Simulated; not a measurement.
Gas-phase electronic energies from the program, PBE0-D4/def2-TZVP geometries. CCSD(T)/CBS adds triple-zeta CCSD(T) − MP2 to the extrapolated MP2 energy (def2 sets, frozen cores). Functionals use def2-TZVPP. For Se outer-core shells are correlated without core-valence functions, which leaves a few kJ/mol of doubt a bond. Scalar relativity is left out up to krypton. Each species was taken in one conformer, which may not be the lowest.

Reaction (redistribution): `CBO[SiH2]F` + `CNC=[Se]` → `CBNC=[Se]` + `CO[SiH2]F`

| level | ΔE (kcal/mol) | difference from CCSD(T)/CBS |
| --- | --- | --- |
| PBE-D4 | 13.7 | -0.7 |
| ωB97X-V | 14.7 | 0.3 |
| ωB97M-V | 14.8 | 0.4 |
| PBE | 13.7 | -0.7 |
| HF/def2-TZVPP | 14.9 | 0.5 |
| HF/def2-QZVPP | 15.1 | 0.7 |
| MP2/def2-QZVPP | 15.4 | 1.0 |
| SCS-MP2/def2-QZVPP | 14.9 | 0.5 |
| HF/CBS(def2) | 15.2 | 0.8 |
| CCSD/CBS(def2) | 14.6 | 0.2 |
| CCSD(T)/CBS | 14.4 | 0 |

Largest T1 diagnostic among the species: 0.017.

CCSD(T)/CBS has its own doubt, a few kJ/mol and more with outer-core shells, so smaller differences from it don't rank the levels.

Wall-clock times of runs on species here (9 to 11 atoms): PBE-D4/def2-TZVPP single point (4 runs), 1.9 to 3 s each; PBE0-D4/def2-TZVP vibrational analysis (2 runs), 2.1 to 7.5 min each. They ran on 2 to 4 threads of various Arm Neoverse and Intel Xeon processors (where recorded). Some hosts were shared, and the program was a development build.
